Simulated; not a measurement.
The gradient vanishes at this geometry of silole.

```xyz
11

C     -1.0151     0.8020    -0.3621
C      0.2268     1.3074    -0.2659
Si     1.3440    -0.0999     0.2550
C     -0.0748    -1.3187     0.2948
C     -1.1805    -0.6388    -0.0545
H     -1.8825     1.3895    -0.6488
H      0.4474     2.3461    -0.4703
H      1.9994     0.1059     1.5713
H      2.3972    -0.4326    -0.7372
H     -0.0945    -2.3723     0.5373
H     -2.1671    -1.0885    -0.1197
```
Charge 0, spin multiplicity 1.

A frequency calculation with B3LYP (VWN5)/def2-TZVP, unrestricted follows. What does it show?

Minimum. Modes (cm⁻¹): 250, 378, 497, 550, 620, 680, 712, 734, 751, 766, 891, 933, 962, 1000, 1002, 1110, 1120, 1316, 1370, 1534, 1614, 2210, 2214, 3134, 3149, 3199, 3200. No other multiplicity that converged ends lower. At this point <S²> = 0.00.
